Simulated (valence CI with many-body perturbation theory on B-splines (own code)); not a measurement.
## Forbidden lines of Rf XXIV

Computed by relativistic CI+MBPT: three valence electrons over a frozen Dirac-Fock core [Xe] 4f14 5d10, a basis of 7 s, 7 p, 7 d, 7 f, 4 g, 2 h functions for each j, with the one-electron correlation potential Σ1, the two-electron term Σ2, the three-electron term Σ3, Breit, model QED; selected CI, second order for the rest, scaled by the run's own slope (own B-spline code, finite nucleus).

No measured spectrum was set against this ion. As an estimate, terms of the open shell hold to a few per cent of their energy, and close levels can change places; configurations with another count of f electrons can be misplaced by thousands of cm⁻¹. Excitations out of the core, of the other parity, are not computed and may begin above about 131 eV (a cautious bound); beyond it only levels of the ground parity were kept, without lifetimes. The start configuration was taken from a lighter ion of the sequence.

Lines 1 to 46 of 46 in falling wavelength, among levels below 1052700 cm⁻¹, chosen from the decays that carry over 1 % of a level's rate. Wavelengths and rates use the calculated energies, so an error of 2000 cm⁻¹ moves a line at 935.9 nm by 19 % and its rate by three times that or more. Electric multipoles are in the length gauge, E1 and E2 with the static RPA response of the core. Weak lines are less certain than strong ones. Lines between different terms over intervals too small for the method are left out, as are lines whose strength nearly cancels.

Levels are named by their leading jj configuration (3d3/2^4 stands for four electrons in 3d with j = 3/2), which in mixed levels can hold well under half, so a name can repeat and another be missing. Letters in brackets count levels of one name in rising energy.

| λ vac (nm) | Upper | Lower | Type | A (s⁻¹) | Branch % |
| --- | --- | --- | --- | --- | --- |
| 935.9 | (5f5/2 5f7/2 6s) J=11/2 [b] | (5f5/2 5f7/2 6s) J=13/2 | M1 | 6.51e+00 | 6.1 |
| 526.2 | (5f5/2 5f7/2 6s) J=11/2 [b] | (5f5/2 5f7/2 6s) J=9/2 [b] | M1 | 2.42e+01 | 22.7 |
| 522.8 | (5f7/2^2 6s) J=13/2 | (5f5/2 5f7/2 6s) J=11/2 [b] | M1 | 2.35e+01 | 2.3 |
| 521.5 | (5f5/2 5f7/2 6s) J=1/2 | (5f5/2 5f7/2 6s) J=3/2 [a] | M1 | 5.68e+01 | 12.2 |
| 485.2 | (5f5/2 5f7/2 6s) J=13/2 | (5f5/2 5f7/2 6s) J=11/2 [a] | M1 | 1.87e+02 | 100.0 |
| 434.1 | (5f5/2 5f7/2^2) J=17/2 | (5f5/2 5f7/2^2) J=15/2 | M1 | 7.83e+01 | 15.4 |
| 379.5 | (5f7/2^2 6s) J=11/2 | (5f5/2 5f7/2 6s) J=11/2 [b] | M1 | 1.25e+02 | 8.6 |
| 374.8 | (5f5/2 5f7/2^2) J=15/2 | (5f5/2^2 5f7/2) J=15/2 | M1 | 3.10e+02 | 5.4 |
| 360.1 | (5f5/2 5f7/2 6s) J=11/2 [b] | (5f5/2 5f7/2 6s) J=9/2 [a] | M1 | 4.79e+01 | 44.8 |
| 335.4 | (5f7/2^2 6s) J=13/2 | (5f5/2 5f7/2 6s) J=13/2 | M1 | 1.67e+02 | 16.0 |
| 327.7 | (5f5/2 5f7/2 6s) J=11/2 [a] | (5f5/2^2 6s) J=9/2 | M1 | 8.38e+02 | 100.0 |
| 316.8 | (5f5/2^2 5f7/2) J=11/2 [a] | (5f5/2^3) J=9/2 | M1 | 1.03e+03 | 2.2 |
| 315.5 | (5f5/2^2 6s) J=1/2 | (5f5/2^2 6s) J=5/2 | E2 | 3.33e-01 | 8.0 |
| 282.9 | (5f5/2 5f7/2 6s) J=1/2 | (5f5/2^2 6s) J=1/2 | M1 | 2.90e+02 | 61.9 |
| 264.8 | (5f5/2^2 6s) J=1/2 | (5f5/2^2 6s) J=3/2 | M1 | 3.13e+00 | 75.5 |
| 264.8 | (5f5/2^2 6s) J=1/2 | (5f5/2^2 6s) J=3/2 | E2 | 6.83e-01 | 16.4 |
| 260.6 | (5f5/2 5f7/2^2) J=15/2 | (5f5/2^2 5f7/2) J=13/2 | M1 | 5.13e+02 | 8.9 |
| 259.1 | (5f7/2 6s^2) J=7/2 | (5f5/2 6s^2) J=5/2 | M1 | 6.66e+02 | 100.0 |
| 238.8 | (5f5/2 5f7/2 6s) J=9/2 [a] | (5f5/2^2 6s) J=7/2 | M1 | 6.89e+02 | 1.3 |
| 220.5 | (5f7/2^2 6s) J=11/2 | (5f5/2 5f7/2 6s) J=9/2 [b] | M1 | 4.82e+02 | 33.0 |
| 201.1 | (5f5/2 5f7/2^2) J=17/2 | (5f5/2^2 5f7/2) J=15/2 | M1 | 4.30e+02 | 84.5 |
| 198.3 | (5f7/2^2 6s) J=13/2 | (5f5/2 5f7/2 6s) J=11/2 [a] | M1 | 8.50e+02 | 81.7 |
| 197.5 | (5f5/2 5f7/2 6s) J=9/2 [b] | (5f5/2^2 6s) J=7/2 | M1 | 4.65e+02 | 1.0 |
| 184.8 | (5f7/2^2 6s) J=11/2 | (5f5/2 5f7/2 6s) J=9/2 [a] | M1 | 7.49e+02 | 51.2 |
| 173.5 | (5f7/2^2 6s) J=11/2 | (5f5/2 5f7/2 6s) J=11/2 [a] | M1 | 6.87e+01 | 4.7 |
| 161.8 | (5f5/2 5f7/2 6s) J=11/2 [b] | (5f5/2^2 6s) J=9/2 | M1 | 2.78e+01 | 26.0 |
| 153.9 | (5f7/2^2 6s) J=1/2 | (5f5/2 5f7/2 6s) J=1/2 | M1 | 1.12e+03 | 27.2 |
| 136.8 | (5f5/2 5f7/2 6s) J=1/2 | (5f5/2^2 6s) J=3/2 | M1 | 1.19e+02 | 25.4 |
| 133.6 | (5f7/2^2 6s) J=1/2 | (5f5/2 5f7/2 6s) J=3/2 [b] | M1 | 1.58e+03 | 38.4 |
| 118.8 | (5f7/2^2 6s) J=1/2 | (5f5/2 5f7/2 6s) J=3/2 [a] | M1 | 1.22e+03 | 29.7 |
| 113.4 | (5f7/2^2 6s) J=11/2 | (5f5/2^2 6s) J=9/2 | M1 | 3.06e+01 | 2.1 |
| 99.69 | (5f7/2^2 6s) J=1/2 | (5f5/2^2 6s) J=1/2 | M1 | 9.22e+01 | 2.2 |
| 43.00 | (6s^2 6p1/2) J=1/2 | (5f5/2 6s^2) J=5/2 | E2 | 1.34e+04 | 1.3 |
| 27.79 | (5f7/2 6s 6p3/2) J=11/2 | (5f7/2 6s 6p1/2) J=9/2 | M1 | 4.25e+05 | 6.7 |
| 27.16 | (5f5/2 6s 6p3/2) J=1/2 | (5f5/2 6s 6p1/2) J=3/2 | M1 | 4.25e+05 | 5.0 |
| 26.81 | (5f5/2 6s 6p3/2) J=9/2 | (5f5/2 6s 6p1/2) J=7/2 | M1 | 3.95e+05 | 2.3 |
| 26.34 | (5f7/2 6s 6p3/2) J=11/2 | (5f7/2 6s 6p1/2) J=7/2 [a] | E2 | 1.21e+05 | 1.9 |
| 25.38 | (5f5/2 6s 6p3/2) J=1/2 | (5f5/2 6s 6p1/2) J=5/2 [a] | E2 | 1.71e+05 | 2.0 |
| 18.20 | (5f5/2 6s 6p3/2) J=1/2 | (5f5/2 5f7/2 6s) J=3/2 [a] | E2 | 4.26e+05 | 5.0 |
| 17.97 | (5f5/2 6s 6p3/2) J=9/2 | (5f5/2 5f7/2 6s) J=13/2 | E2 | 5.35e+05 | 3.1 |
| 17.97 | (5f7/2 6s 6p3/2) J=11/2 | (5f7/2^2 6s) J=13/2 | E2 | 1.41e+05 | 2.2 |
| 17.73 | (5f5/2 6s 6p3/2) J=1/2 | (5f5/2 5f7/2 6s) J=5/2 [a] | E2 | 2.07e+05 | 2.4 |
| 17.06 | (5f7/2 6s 6p3/2) J=11/2 | (5f5/2 5f7/2 6s) J=13/2 | E2 | 4.43e+05 | 7.0 |
| 16.74 | (5f5/2 6s 6p3/2) J=1/2 | (5f5/2^2 6s) J=5/2 | E2 | 2.02e+05 | 2.4 |
| 16.57 | (5f5/2 6s 6p3/2) J=1/2 | (5f5/2^2 6s) J=3/2 | E2 | 1.91e+05 | 2.3 |
| 16.48 | (5f7/2 6s 6p3/2) J=11/2 | (5f5/2 5f7/2 6s) J=11/2 [a] | E2 | 9.03e+04 | 1.4 |

Run time: the run behind this took 4.4 min on one thread of Intel Xeon at 2.3 GHz. The host was shared, so the time is rough.
